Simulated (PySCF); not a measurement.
C4H3BrClF, SMILES C=C=C(Cl)[C@H](F)Br. Heavy atoms are numbered as in [CH2:1]=[C:2]=[C:3]([Cl:4])[C@H:5]([F:6])[Br:7]. Hydrogens are named by the atom that carries them.

Geometry optimised at B3LYP-D3(BJ)/def2-SVP. The structure was generated by enumeration; whether it is a known compound was not checked. Other conformers were not sampled.

Method: PBE/def2-TZVP (PySCF).

ESP charges are fitted to the potential on shells at 1.4 to 2.0 van der Waals radii. Atomic charges (e), one atom of each kind:

```json
[
 {"atom": "C1 (CH2)", "ESP fit": "-0.56", "Mulliken": "-0.25", "meta-Löwdin": "-0.25", "IAO": "-0.31", "Löwdin": "-0.16"},
 {"atom": "C2", "ESP fit": "0.27", "Mulliken": "0.04", "meta-Löwdin": "0.03", "IAO": "0.03", "Löwdin": "-0.08"},
 {"atom": "C3", "ESP fit": "-0.11", "Mulliken": "-0.02", "meta-Löwdin": "…", "IAO": "-0.08", "Löwdin": "-0.49"},
 {"atom": "Cl4", "ESP fit": "-0.04", "Mulliken": "-0.08", "meta-Löwdin": "-0.02", "IAO": "0.00", "Löwdin": "0.41"},
 {"atom": "C5 (CH)", "ESP fit": "-0.15", "Mulliken": "0.12", "meta-Löwdin": "…", "IAO": "0.14", "Löwdin": "-0.56"},
 {"atom": "F6", "ESP fit": "-0.06", "Mulliken": "-0.13", "meta-Löwdin": "-0.24", "IAO": "-0.26", "Löwdin": "0.20"},
 {"atom": "Br7", "ESP fit": "-0.07", "Mulliken": "-0.11", "meta-Löwdin": "…", "IAO": "-0.06", "Löwdin": "0.24"},
 {"atom": "H on C1", "ESP fit": "0.24", "Mulliken": "0.15", "meta-Löwdin": "…", "IAO": "0.18", "Löwdin": "0.15"},
 {"atom": "H on C5", "ESP fit": "0.22", "Mulliken": "0.13", "meta-Löwdin": "0.15", "IAO": "0.18", "Löwdin": "0.14"}
]
```

Problem. Fill in the missing entries. (The exact figures need the calculation; the answer reports its results.)

Solution. 
- C3, meta-Löwdin: -0.06
- C5 (CH), meta-Löwdin: 0.18
- Br7, meta-Löwdin: -0.09
- H on C1, meta-Löwdin: 0.16

Computed Mayer and Wiberg (Löwdin basis) orders of the bonds:
| bond | Mayer | Wiberg |
|---|---|---|
| C1–C2 | 1.96 | 2.16 |
| C2–C3 | 1.83 | 1.94 |
| C3–Cl4 | 1.09 | 1.62 |
| C3–C5 | 0.96 | 1.22 |
| C5–F6 | 1.13 | 1.76 |
| C5–Br7 | 1.03 | 1.48 |
